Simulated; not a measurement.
Program: an electronic-structure code. Geometries: PBE0-D4/def2-TZVP. ΔE: electronic, gas phase. CCSD(T)/CBS is the MP2 limit (def2-TZVPP, def2-QZVPP) plus CCSD(T) − MP2 in def2-TZVPP, frozen cores. DFT in def2-TZVPP. B3LYP here is the variant with VWN-RPA as its local correlation; programs differ in this. Elements past krypton have def2 core potentials. For Sn outer-core shells are correlated without core-valence functions, which leaves a few kJ/mol of doubt a bond. One conformer a species, not always the lowest.

Reaction (formal exchange of groups at the Si–N bond): `BN(C(C)C)[SiH](C)C` + `[SnH4]` → `C[SiH](C)[SnH3]` + `BNC(C)C`

```json
{"level": "PBE-D4", "ΔE (kJ/mol)": "0.4", "difference from CCSD(T)/CBS": "-12.2"}
{"level": "PBE0-D4", "ΔE (kJ/mol)": "5.3", "difference from CCSD(T)/CBS": "-7.3"}
{"level": "PBE0", "ΔE (kJ/mol)": "-4.3", "difference from CCSD(T)/CBS": "-16.9"}
{"level": "B3LYP", "ΔE (kJ/mol)": "-1.4", "difference from CCSD(T)/CBS": "-14.0"}
{"level": "CCSD/def2-TZVPP", "ΔE (kJ/mol)": "19.0", "difference from CCSD(T)/CBS": "6.4"}
{"level": "CCSD(T)/def2-TZVPP", "ΔE (kJ/mol)": "20.9", "difference from CCSD(T)/CBS": "8.3"}
{"level": "HF/def2-QZVPP", "ΔE (kJ/mol)": "13.8", "difference from CCSD(T)/CBS": "1.2"}
{"level": "MP2/def2-QZVPP", "ΔE (kJ/mol)": "17.4", "difference from CCSD(T)/CBS": "4.8"}
{"level": "HF/CBS(def2)", "ΔE (kJ/mol)": "13.9", "difference from CCSD(T)/CBS": "1.3"}
{"level": "MP2/CBS(def2)", "ΔE (kJ/mol)": "13.6", "difference from CCSD(T)/CBS": "1.0"}
{"level": "CCSD(T)/CBS", "ΔE (kJ/mol)": "12.6", "difference from CCSD(T)/CBS": "0"}
```

Largest T1 diagnostic among the species: 0.013.

The D4 term adds +15.9 kJ/mol with B3LYP and +9.5 kJ/mol with PBE0; it sums over pairs of atoms, weighted by their polarisabilities, and B3LYP, whose exchange is more repulsive, gets the larger term. In def2-TZVPP, CCSD(T) changes the Hartree–Fock value by +7.9 kJ/mol (the triples alone add +1.8 kJ/mol) and MP2 changes it by +8.9 kJ/mol.

CCSD(T)/CBS has its own doubt, a few kJ/mol and more with outer-core shells, so smaller differences from it don't rank the levels.

Wall times of runs on species here (5 to 24 atoms): PBE0-D4/def2-TZVPP single point (4 runs), 0.6 to 4.1 s each on 2 to 4 threads, plus one NVIDIA H100 GPU for 2 of the runs; CCSD(T)/def2-QZVPP single point, 3.9 s on one NVIDIA H100 GPU, with 2 threads; PBE0-D4/def2-TZVP relaxation (4 runs), 2.6 to 21 s each on 2 to 4 threads, plus one NVIDIA H100 GPU for 2 of the runs; PBE0-D4/def2-TZVP vibrational analysis (2 runs), 22 s to 2.9 min each on 2 to 4 threads. They ran on AMD EPYC 7R13 or Arm Neoverse V2. The hosts and some GPUs were shared with other jobs. The program was a development build.
